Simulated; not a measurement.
Task: Neutral dubnium: order these configurations by energy. Method: scalar-relativistic Kohn-Sham, PBEsol, spin-polarised, spherical densities, finite nucleus; Fermi nuclear charge, rms radius of each element as measured or else 0.836 A^(1/3) + 0.57 fm; computed with a radial shooting solver on a logarithmic mesh with Libxc functionals. Open shells are filled with parallel spins first. [Rn] 5f14 6d2 7s2 7p1; [Rn] 5f14 6d3 7s1 7p1; [Rn] 5f14 6d3 7s2; [Rn] 5f14 6d4 7s1.

Result: From the lowest, in eV above it: [Rn] 5f14 6d3 7s2 0.000; [Rn] 5f14 6d4 7s1 1.506; [Rn] 5f14 6d2 7s2 7p1 2.629; [Rn] 5f14 6d3 7s1 7p1 3.758.

Cost: 4 timed runs behind this took 0.39 to 3.8 s of wall time each, on one thread (processor not recorded).
